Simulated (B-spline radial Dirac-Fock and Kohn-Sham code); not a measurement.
# X-ray lines that fill the 2p1/2 vacancy in At⁷⁺

System: the At⁷⁺ ion in the configuration 1s2 2s2 2p6 3s2 3p6 3d10 4s2 4p6 4d10 4f14 5s2 5p6 5d10, inside a Watson sphere of charge -7 and radius 3 Å (a model of the Madelung potential; inside it an electron's potential energy is raised by 33.6 eV).

The run's input, task.json:

```json
{"items": [{
  "Z": 85,
  "q": 7,
  "cfg": [[1, 0, 2], [2, 0, 2], [2, 1, 6], [3, 0, 2], [3, 1, 6], [3, 2, 10], [4, 0, 2], [4, 1, 6], [4, 2, 10], [4, 3, 14], [5, 0, 2], [5, 1, 6], [5, 2, 10]],
  "A": 210,
  "rrms": 5.5391,
  "watson": [-7, 3.0],
  "do": ["binding", "quiet", "decay"],
  "holes": ["K", "L1", "L2", "L3", "M1", "M2", "M3", "M4", "M5", "N1", "N2", "N3", "N4", "N5", "N6", "N7"]
}]}
```

Launch: `python xray_run.py task.json out`

Calculated with a radial finite-basis atomic code, using a relativistic independent-particle model: LDA orbitals of the hole state, radiative multipoles to third order, Auger rates from the Coulomb interaction with a continuum orbital, Dirac-Fock energies.

```tsv
line	multipole	energy (eV)	width (meV)	share (%)
Lη	E1	12458.0	59.0	2.08
L2-M3	E2	13361.6	2.61	0.0917
Lβ1	E1	13874.2	2220	78.0
Lγ5	E1	15732.6	15.6	0.549
L2-N3	E2	16019.9	0.743	0.0262
Lγ1	E1	16246.8	465	16.4
L2-N6	E2	16572.4	2.28	0.0802
L2-O1	E1	16581.3	3.67	0.129
Lγ6	E1	16741.0	75.6	2.66
```

The listed lines hold 100.0 % of the radiative rate. The radiative width is 2.84 eV in the length form and 2.91 eV in the velocity form; the two differ because the transition energies are not eigenvalue differences of the potential that gave the orbitals.
